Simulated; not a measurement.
CH5FGeO2 (`C[O][GeH]([OH])[F]`), charge 0, multiplicity 1.

Question: Give a relaxed structure at PBE0-D4/def2-TZVP. (An estimate is asked.)

Answer: The calculation gave: 
Z-matrix (Å, degrees):
```
C
O 1 1.416
H 1 1.095 2 111.7
H 1 1.095 2 111.3 3 122.1
H 1 1.091 2 107.5 3 -119.1
Ge 2 1.746 1 120.6 3 -51.8
F 6 1.738 2 109.0 1 -65.2
O 6 1.758 2 110.5 1 48.8
H 6 1.520 2 108.4 1 174.9
H 8 0.961 6 112.0 2 -118.6
```
This is one stationary point; other conformers may exist.

Wall-clock time of a run on this molecule (10 atoms): PBE0-D4/def2-TZVP relaxation, 46 s. It ran on one NVIDIA H100 GPU, with 2 threads of AMD EPYC 7R13. The host and GPU were shared, and the program was a development build.
